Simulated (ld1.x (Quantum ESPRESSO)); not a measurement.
Logarithmic derivatives: curium, TM

ld1.x (Quantum ESPRESSO) 7.5 input, shortened:

```
&input
   title='Cm', zed=96., rel=1, dft='PBESOL', iswitch=3,
   config='[Rn] 5f7 6d1 7s1 7p0'
 /
 &inputp
   pseudotype=2, tm=.true., lloc=2,
   nlcc=.true.
 /
4
6S  1  0   2.00   0.00  1.40  1.40  0.0
6P  2  1   6.00   0.00  2.75  2.75  0.0
5F  4  3   7.00   0.00  1.20  1.20  0.0
6D  3  2   1.00   0.00  2.35  2.35  0.0
 &test
   configts(1)='5f7 6s2 6p6 6d1 7s1 7p0'
 /
```

Occupied shells without a wave of their own: 7s. They enter only through the test configuration that unscreens the potential, and ld1.x also counts them in the model core charge.

The phase is arctan(r·u′/u) with u = r·R(r), unwrapped; energies in Ry, scanned from -7 to 5 Ry. A pole is an energy at which the radial function vanishes at the test radius. The pseudo phase is shifted by a multiple of π to meet the all-electron one at the reference energy, and phase errors are pseudo minus all-electron; the curves can meet again beyond the range given. Levels narrower than the energy grid can be missing from the lists of poles.

Task: For each channel, where are the poles, and over which energies does the pseudopotential scatter like the atom?

Result:

| channel | radius (bohr) | reference energy (Ry) | poles, all-electron | poles, pseudo | unbroken range about the reference energy with phases within 0.05 rad | phase error 1 Ry above the reference energy (rad) |
| --- | --- | --- | --- | --- | --- | --- |
| s | 3.02 | -4.60 | -4.57, 1.59 | -4.57, 0.74, 3.91 | below -1.3 | -0.000 |
| p | 3.02 | -2.38 | -2.22, 3.44 | -2.22, 2.89 | below -0.2 | -0.004 |
| d | 3.02 | -0.58 | 0.28 | 0.28 | below 2.1 | -0.002 |
| f | 3.02 | -0.97 | -0.92, 3.28 | -0.92, 3.76 | below 0.6 | +0.011 |

The potential misses its own reference levels by up to 0.6 eV. ld1.x takes every shell without a wave as core, so the model core holds the 7s electrons as well and exchange and correlation see them twice. This cancels in the reference configuration, but the file is broken for other ones, and its errors say nothing about a proper core correction.

Phases in the p channel:

| E (Ry) | all-electron | pseudo |
| --- | --- | --- |
| -7.00 | 1.433 | 1.433 |
| -6.48 | 1.425 | 1.425 |
| -5.96 | 1.417 | 1.417 |
| -5.44 | 1.407 | 1.407 |
| -4.92 | 1.395 | 1.395 |
| -4.40 | 1.378 | 1.378 |
| -3.88 | 1.354 | 1.354 |
| -3.36 | 1.311 | 1.311 |
| -2.84 | 1.174 | 1.172 |
| -2.32 | -1.452 | -1.452 |
| -1.80 | -1.728 | -1.730 |
| -1.28 | -1.814 | -1.818 |
| -0.76 | -1.909 | -1.920 |
| -0.24 | -2.079 | -2.119 |
| 0.28 | -2.557 | -2.757 |
| 0.80 | -3.746 | -3.996 |
| 1.32 | -4.328 | -4.425 |
| 1.84 | -4.519 | -4.577 |
| 2.36 | -4.611 | -4.657 |
| 2.88 | -4.668 | -4.711 |
| 3.40 | -4.710 | -4.756 |
| 3.92 | -4.745 | -4.802 |
| 4.44 | -4.778 | -4.860 |
| 4.96 | -4.815 | -4.954 |

Timing: the calculation behind this took 2.2 s of wall time on one thread (processor not recorded).
